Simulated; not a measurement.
Reaction (substitution at a C–C bond): `FC[CH](F)[SnH3]` + ethanol → `CCOCF` + `F[CH2][SnH3]`

Program: an electronic-structure code. Geometries: PBE0-D4/def2-TZVP. ΔE: electronic, gas phase. CCSD(T)/CBS adds triple-zeta CCSD(T) − MP2 to the extrapolated MP2 energy (def2 sets, frozen cores). Functionals use def2-TZVPP. def2 core potentials past Kr. For Sn outer-core shells are correlated without core-valence functions, which leaves a few kJ/mol of doubt a bond. One conformer a species, not always the lowest.

`FC[CH](F)[SnH3]`:

```xyz
11

F    -0.123    0.460    2.646
C     0.206    0.625    1.312
C    -0.257   -0.535    0.493
F     0.475   -1.671    0.816
Sn   -0.041   -0.170   -1.650
H     1.293    0.737    1.249
H    -0.276    1.544    0.960
H    -1.308   -0.750    0.715
H    -0.358   -1.633   -2.457
H    -1.160    1.031   -2.125
H     1.549    0.362   -1.960
```

`CCO`:

```xyz
9

C    -0.771    0.078   -0.483
C     0.267   -0.235    0.573
O     1.587   -0.199    0.073
H    -1.781   -0.008   -0.073
H    -0.680   -0.610   -1.327
H    -0.653    1.099   -0.860
H     0.126   -1.250    0.953
H     0.155    0.447    1.428
H     1.750    0.678   -0.283
```

`CCOCF`:

```xyz
12

C     1.368   -0.589    1.004
C     0.268   -0.501   -0.020
O    -0.385    0.753    0.129
C    -1.333    1.007   -0.814
F    -2.450    0.208   -0.636
H     0.959   -0.513    2.013
H     2.092    0.216    0.864
H     1.888   -1.544    0.915
H    -0.458   -1.311    0.114
H     0.671   -0.576   -1.040
H    -0.971    0.804   -1.831
H    -1.648    2.046   -0.697
```

`F[CH2][SnH3]`:

Cartesian coordinates in Å:
```
F 0.209 -1.100 1.721
C 0.814 -0.409 0.683
Sn -0.693 0.395 -0.654
H 1.474 -1.097 0.149
H 1.417 0.396 1.110
H -1.703 1.462 0.209
H 0.095 1.238 -1.915
H -1.612 -0.886 -1.304
```

| level | ΔE (kJ/mol) |
| --- | --- |
| ωB97X-V | 7.1 |
| B2PLYP | 6.7 |
| SCS-MP2/def2-TZVPP | 9.0 |
| CCSD/CBS(def2) | 12.8 |

(1) What does CCSD(T)/CBS give? (Best estimate.)

Largest T1 diagnostic among the species: 0.013.

## Answers

(1) The calculation gave: +13.4 kJ/mol. The listed levels differ from it by -6.3, -6.7, -4.4, -0.6 kJ/mol.

In def2-TZVPP, CCSD(T) changes the Hartree–Fock value by +11.6 kJ/mol (the triples alone add +0.6 kJ/mol) and MP2 changes it by +14.5 kJ/mol.

CCSD(T)/CBS has its own doubt, a few kJ/mol and more with outer-core shells, so smaller differences from it don't rank the levels.

Wall times of runs on species here (8 to 12 atoms): PBE0-D4/def2-TZVPP single point (4 runs), 1.8 to 3.1 s each; wB97X-V/def2-TZVPP single point (4 runs), 4.5 to 8 s each; PBE0-D4/def2-TZVP relaxation (4 runs), 11 to 45 s each; PBE0-D4/def2-TZVP vibrational analysis (3 runs), 63 s to 1.7 min each; CCSD(T)/def2-TZVPP single point (4 runs), 30 s to 5.4 min each. They ran on 2 to 4 threads of various Arm Neoverse and Intel Xeon processors (where recorded). Some hosts were shared, so the times are rough. The program was a development build.
